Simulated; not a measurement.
Isolated molecules relaxed with PBE0-D4/def2-TZVP; ΔE leaves out vibrations. CCSD(T)/CBS is the MP2 limit (def2-TZVPP, def2-QZVPP) plus CCSD(T) − MP2 in def2-TZVPP, frozen cores. This one scheme is used for every species. Functionals use def2-TZVPP. Each species was taken in one conformer, which may not be the lowest.

Reaction (ligand exchange at a B–C bond): `BC=C=O` + `C=CN[SiH3]` → `BN([SiH3])C=C` + `C=C=O`

`BC=C=O`:

Cartesian coordinates in Å:
```
B 0.706 -0.583 -0.571
C -0.443 0.336 -0.253
C -0.662 0.570 1.033
O -0.815 0.745 2.156
H 0.956 -0.835 -1.711
H 1.357 -1.053 0.314
H -1.099 0.819 -0.968
```

`C=CN[SiH3]`:

```xyz
11

C    -2.081    0.558    0.210
C    -0.803    0.497   -0.160
N     0.186   -0.278    0.415
Si    1.777   -0.511   -0.220
H    -2.472   -0.040    1.026
H    -2.764    1.221   -0.302
H    -0.453    1.112   -0.986
H    -0.123   -0.845    1.190
H     2.604   -1.058    0.884
H     1.832   -1.456   -1.371
H     2.298    0.800   -0.684
```

`BN([SiH3])C=C`:

```xyz
13

B     0.441    0.634   -1.782
N     0.133    0.177   -0.487
Si    1.349    0.189    0.793
C    -1.155   -0.298   -0.195
C    -1.574   -0.755    0.980
H    -0.414    0.608   -2.621
H     1.541    1.035   -2.017
H     0.884    1.037    1.919
H     2.594    0.732    0.211
H     1.564   -1.192    1.295
H    -1.830   -0.265   -1.046
H    -0.939   -0.807    1.858
H    -2.594   -1.097    1.092
```

`C=C=O`:

Cartesian coordinates in Å:
```
C -0.167 -0.497 -0.137
C 0.236 0.702 0.193
O 0.593 1.762 0.485
H -1.073 -0.891 0.298
H 0.412 -1.077 -0.840
```

Problem. Is it downhill or uphill in electronic energy at CCSD(T)/CBS, and by how much? (Best estimate.)

Solution. The calculation gave: Downhill: ΔE = -51.2 kJ/mol.

Problem. What do these levels give: revPBE-D4, ωB97X-V, LC-ωPBE, MP2/def2-TZVPP, CCSD(T)/def2-TZVPP, HF/def2-QZVPP? (Best estimate.)

Solution. The calculation gave: revPBE-D4 -42.1, ωB97X-V -46.8, LC-ωPBE -44.6, MP2/def2-TZVPP -49.3, CCSD(T)/def2-TZVPP -52.1, HF/def2-QZVPP -38.1 kJ/mol.

Problem. What do rigid-rotor, harmonic-oscillator terms from PBE0-D4/def2-TZVP frequencies (298.15 K, 1 bar) make of the CCSD(T)/CBS value? (Estimate.)

Solution. The calculation gave: ΔZPE = -1.2 kJ/mol, ΔH = -53.0 kJ/mol, ΔS = -26 J/(mol·K), ΔG = -45.2 kJ/mol.

Largest T1 diagnostic among the species: 0.017.

The D4 term adds −7.1 kJ/mol with B3LYP and −3.8 kJ/mol with PBE0; it sums over pairs of atoms, weighted by their polarisabilities, and B3LYP, whose exchange is more repulsive, gets the larger term. In def2-TZVPP, CCSD(T) changes the Hartree–Fock value by −13.8 kJ/mol (the triples alone add −0.7 kJ/mol) and MP2 changes it by −11.1 kJ/mol. From BLYP to BHLYP (50 % exact exchange), in def2-TZVPP and without D4, ΔE moves by −5.8 kJ/mol.

B3LYP here is the variant with VWN-RPA as its local correlation; programs differ in this.

Wall times of runs on species here (5 to 13 atoms): revPBE-D4/def2-TZVPP single point (4 runs), 0.7 to 2.8 s each on 2 threads, plus one NVIDIA H100 GPU for one of the runs; PBE0-D4/def2-TZVPP single point (4 runs), 0.8 to 3.6 s each on 2 threads, plus one NVIDIA H100 GPU for one of the runs; wB97X-V/def2-TZVPP single point (4 runs), 2.4 to 7.5 s each on 2 threads, plus one NVIDIA H100 GPU for one of the runs; MP2/def2-QZVPP single point (2 runs), 6.5 to 8 s each on 2 threads, plus one NVIDIA H100 GPU for one of the runs; PBE0-D4/def2-TZVP relaxation (4 runs), 6 to 19 s each on 2 threads, plus one NVIDIA H100 GPU for 2 of the runs; PBE0-D4/def2-TZVP vibrational analysis (4 runs), 21 to 86 s each on 2 threads, plus one NVIDIA H100 GPU for 2 of the runs. They ran on AMD EPYC 7R13 or Arm Neoverse V2 (where recorded). Some hosts and some GPUs were shared, and the program was a development build.
